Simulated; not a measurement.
**Four-centre ligand exchange**

Start structure (C₂H₁₀SSi, singlet), relaxed at PBE0-D4/def2-TZVP:

```
14
angstrom
Si -0.0429 -0.2339 -0.2297
S 2.0783 0.1062 -0.1131
C -0.6193 -0.2876 -2.0039
C -0.8185 1.1719 0.7182
H -0.3580 -1.5352 0.4228
H 1.4410 -0.7739 2.8484
H 1.0781 -0.9107 3.4876
H 2.4139 -1.0249 -0.7554
H -1.6989 -0.4589 -2.0489
H -0.3964 0.6538 -2.5112
H -0.1278 -1.0937 -2.5533
H -0.5561 2.1338 0.2710
H -1.9076 1.0792 0.7093
H -0.4856 1.1739 1.7580
```

The step: C₂H₈SSi (C[SiH](C)S) + H₂ → C₂H₈Si (C[SiH2]C) + H₂S; bonds formed: Si1–H7, S2–H6; bonds broken: Si1–S2, H6–H7. Computed with an electronic-structure code (basis: def2-TZVPP and def2-QZVPP); correlated methods freeze the cores. Extrapolation: Hartree–Fock as exp(−7.88 √X), correlation as X^−2.97. Energies below are by CCSD(T) at an estimated basis limit (MP2 extrapolated from triple and quadruple zeta, plus CCSD(T) − MP2 in triple zeta).

Question: What are the electronic barrier and the energy of the step, from the start structure to the end structure? (An estimate is asked for; the value comes from the calculation.)

Answer: The calculation gives: Barrier 2.510 eV; step energy 0.429 eV (uphill); reverse barrier, their difference, 2.081 eV. Barrier and step energy count from the start structure, the reverse barrier from the end structure.

The saddle point: One imaginary mode of 972i cm⁻¹.
```json
{"pair": "Si1–H7", "start (Å)": "3.94", "saddle (Å)": "1.74", "end (Å)": "1.50"}
{"pair": "S2–H6", "start (Å)": "3.15", "saddle (Å)": "1.81", "end (Å)": "1.34"}
{"pair": "Si1–S2", "start (Å)": "2.15", "saddle (Å)": "2.57", "end (Å)": "4.09"}
{"pair": "H6–H7", "start (Å)": "0.75", "saddle (Å)": "0.91", "end (Å)": "2.32"}
```

Zero-point energy (harmonic, PBE0-D4): ZPE is 2.817 eV at the start and 2.866 eV at the saddle, so the barrier goes from 2.510 to 2.559 eV.

No T1 diagnostic of these runs exceeds 0.012.

For scale, one of the runs: CCSD(T)/def2-TZVPP, 286 basis functions, launched by `dft run in.yaml --threads 8 --pin off --events-out ev --progress --plain --max-ram 19148MiB`. The run took 64 s on 8 CPU threads of an Intel Xeon Platinum 8488C (shared host), with 8.2 GiB of host memory at its peak.
